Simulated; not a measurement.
The numbers below are computed, except where a source is named.
The fermium ion Fm67+, configuration [Ar] 3d10 4s2 4p3. Level of theory: Dirac Kohn-Sham, LB94 model potential, spin-unpolarised, spherical densities, finite nucleus; open shells fill j = l - 1/2 first; Fermi nuclear charge, rms radius 5.89 fm (estimated from 0.836 A^(1/3) + 0.57 fm) (a radial shooting solver on a logarithmic mesh with Libxc functionals).

Spin-orbit splittings of the eigenvalues, e(l+1/2) - e(l-1/2), with zeta = 2 splitting/(2l+1) and mean radii in bohr:

\begin{tabular}{lrrrrr}
shell & occ. & splitting (eV) & zeta (eV) & <r> j=l-1/2 & <r> j=l+1/2 \\ \hline
2p & 6 & 5908 & 3939 & 0.03934 & 0.05067 \\
3p & 6 & 1440 & 960.1 & 0.1187 & 0.1377 \\
3d & 10 & 282.0 & 112.8 & 0.1179 & 0.1233 \\
4p & 3 & 506.1 & 337.4 & 0.2471 & 0.2743 \\
\end{tabular}

Run time: the run behind this needed 0.14 s (wall time) on one thread (processor not recorded).
